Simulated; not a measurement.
Start from `[SiH3][GeH2][B](Cl)Cl` and change one atom or group to get `CB(Cl)Cl`.

PBE0-D4/def2-TZVP geometries, multiplicity 1. Each molecule was computed in one conformer, which needn't be the lowest.

Scalar relativity is left out up to krypton.

```json
{"property": "LUMO energy (ωB97M-V/def2-TZVPP) / eV", "`[SiH3][GeH2][B](Cl)Cl`": "-0.11"}
{"property": "LUMO energy (PBE/def2-TZVPP) / eV", "`[SiH3][GeH2][B](Cl)Cl`": "-2.98"}
{"property": "HOMO–LUMO gap (PBE0/def2-TZVPP) / eV", "`[SiH3][GeH2][B](Cl)Cl`": "5.84"}
{"property": "HOMO energy (B3LYP/def2-TZVPP) / eV", "`[SiH3][GeH2][B](Cl)Cl`": "-7.75"}
{"property": "HOMO–LUMO gap (B3LYP/def2-TZVPP) / eV", "`[SiH3][GeH2][B](Cl)Cl`": "5.49"}
{"property": "HOMO energy (ωB97M-V/def2-TZVPP) / eV", "`[SiH3][GeH2][B](Cl)Cl`": "-9.97"}
```

What does the change do to each property? (An estimate is asked.)

The program gave:
```json
{"property": "LUMO energy (ωB97M-V/def2-TZVPP) / eV", "`CB(Cl)Cl`": "0.90", "shift": "1.01"}
{"property": "LUMO energy (PBE/def2-TZVPP) / eV", "`CB(Cl)Cl`": "-2.17", "shift": "0.81"}
{"property": "HOMO–LUMO gap (PBE0/def2-TZVPP) / eV", "`CB(Cl)Cl`": "7.73", "shift": "1.89"}
{"property": "HOMO energy (B3LYP/def2-TZVPP) / eV", "`CB(Cl)Cl`": "-8.65", "shift": "-0.90"}
{"property": "HOMO–LUMO gap (B3LYP/def2-TZVPP) / eV", "`CB(Cl)Cl`": "7.26", "shift": "1.77"}
{"property": "HOMO energy (ωB97M-V/def2-TZVPP) / eV", "`CB(Cl)Cl`": "-11.21", "shift": "-1.24"}
```

With PBE0 the HOMO falls by 0.98 eV and the LUMO rises by 0.91 eV, so the gap widens by about 1.89 eV. PBE moves the HOMO by -0.68 eV and ωB97M-V by -1.24 eV.

B3LYP here is the variant with VWN-RPA as its local correlation; programs differ in this.

Positive LUMOs are unbound, so they and the gaps depend on the basis.

Wall-clock times of runs on species here (7 to 10 atoms): PBE0-D4/def2-TZVPP single point (2 runs), 1.6 s each on 2 to 4 threads, plus one NVIDIA H100 GPU for one of the runs; PBE0-D4/def2-TZVP vibrational analysis, 52 s on 4 threads. They ran on AMD EPYC 7R13 or Arm Neoverse V1. The hosts and some GPUs were shared, and the program was a development build.
